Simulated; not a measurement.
Reaction (ligand exchange at a Ge–C bond): `[CH3][GeH2][CH2]S` + `C#CO` → `C#C[O][GeH2][CH3]` + CH₃SH

Program: an electronic-structure code. Geometries: PBE0-D4/def2-TZVP. ΔE: electronic, gas phase. CCSD(T)/CBS adds triple-zeta CCSD(T) − MP2 to the extrapolated MP2 energy (def2 sets, frozen cores). This one scheme is used for every species. Functionals use def2-TZVPP. For Ge outer-core shells are correlated without core-valence functions, which leaves a few kJ/mol of doubt a bond. Scalar relativity is left out up to krypton. One conformer a species, not always the lowest.

`[CH3][GeH2][CH2]S`:

Z-matrix (Å, degrees):
```
C
Ge 1 1.948
H 1 1.091 2 109.5
H 1 1.090 2 110.7 3 120.2
H 1 1.091 2 110.2 3 -119.6
C 2 1.966 1 109.8 3 53.5
H 2 1.544 1 110.7 3 -64.7
H 2 1.545 1 111.0 3 174.6
S 6 1.810 2 112.4 1 -61.6
H 6 1.092 2 108.8 1 54.6
H 6 1.091 2 111.7 1 173.2
H 9 1.343 6 97.4 2 -52.0
```

`C#CO`:

Cartesian coordinates in Å:
```
C -0.813 0.639 0.412
C 0.060 0.048 -0.157
O 1.001 -0.543 -0.834
H -1.586 1.158 0.923
H 1.337 -1.302 -0.344
```

`C#C[O][GeH2][CH3]`:

```xyz
11

C    -0.334   -2.503   -0.905
C    -0.654   -1.714   -0.056
O    -1.004   -0.873    0.850
Ge    0.098    0.567    1.131
C     0.278    1.478   -0.565
H    -0.073   -3.220   -1.644
H    -0.674    1.339    2.205
H     1.417   -0.019    1.657
H     0.639    0.771   -1.313
H    -0.686    1.875   -0.883
H     0.992    2.299   -0.477
```

CH₃SH:

```xyz
6

C     0.275    0.286    0.289
S    -0.668   -1.196   -0.130
H     1.126    0.421   -0.378
H     0.649    0.132    1.301
H    -0.354    1.176    0.284
H    -1.028   -0.818   -1.366
```

```tsv
level	ΔE (kJ/mol)
PBE-D4	-61.3
HF/def2-QZVPP	-86.7
```

What does CCSD(T)/CBS give? (An estimate is asked.)

Computed: -62.7 kJ/mol. The listed levels differ from it by 1.4, -24.0 kJ/mol.

Largest T1 diagnostic among the species: 0.013.

In def2-TZVPP, CCSD(T) changes the Hartree–Fock value by +20.4 kJ/mol (the triples alone add +1.2 kJ/mol) and MP2 changes it by +19.8 kJ/mol. The D4 term adds +3.6 kJ/mol with B3LYP and +1.9 kJ/mol with PBE0; it sums over pairs of atoms, weighted by their polarisabilities, and B3LYP, whose exchange is more repulsive, gets the larger term.

B3LYP here is the variant with VWN-RPA as its local correlation; programs differ in this.

CCSD(T)/CBS has its own doubt, a few kJ/mol and more with outer-core shells, so smaller differences from it don't rank the levels.

Wall-clock times of runs on species here (5 to 12 atoms): PBE-D4/def2-TZVPP single point (4 runs), 0.4 to 2.9 s each; PBE0-D4/def2-TZVPP single point (4 runs), 0.35 to 3.8 s each; PBE0-D4/def2-TZVP vibrational analysis (2 runs), 7.5 to 10 s each; CCSD(T)/def2-QZVPP single point (2 runs), 14 to 33 s each; MP2/def2-QZVPP single point (2 runs), 25 to 30 s each; CCSD(T)/def2-TZVPP single point (4 runs), 1.4 s to 4 min each. They ran on 4 threads of various Arm Neoverse and Intel Xeon processors. The hosts were shared, so the times are rough. The program was a development build.
